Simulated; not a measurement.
Results of a calculation; reference values are marked as such.
Species: Hg I. Configuration: [Xe] 4f14 5d10 6p2 (not the ground configuration). Level of theory: scalar-relativistic Kohn-Sham, SCAN, spin-polarised, spherical densities, finite nucleus; open shells are filled with parallel spins first (spin-orbit coupling, left out, can overturn this in heavy ions); meta-GGA in the generalised Kohn-Sham scheme; Fermi nuclear charge, rms radius 5.4648 fm (a radial shooting solver on a logarithmic mesh with Libxc functionals).

Normalised radial functions P(r) = r R(r), r in bohr:

r,4f up
0.003524,0.0000
0.004853,0.0000
0.00663,0.0000
0.009057,0.0001
0.01247,0.0003
0.01704,0.0010
0.02328,0.0031
0.03206,0.0092
0.0438,0.0255
0.05983,0.0662
0.0824,0.1617
0.1126,0.3467
0.1538,0.6507
0.2118,1.0519
0.2893,1.3866
0.3953,1.4724
0.5443,1.2224
0.7436,0.7890
1.016,0.3809
1.399,0.1292
1.911,0.0296
2.611,0.0042
3.596,0.0003
4.912,0.0000
6.711,0.0000
9.242,0.0000
12.63,0.0000

4f up: eigenvalue -100.80 eV, 0 radial nodes, <r> = 0.483 bohr, 90 % of the charge inside 0.772 bohr.

Empty levels of this run are not shown, since the potential may be unsettled where no density lies.

Timing: the run behind this took 0.38 s of wall time on one thread (processor not recorded).
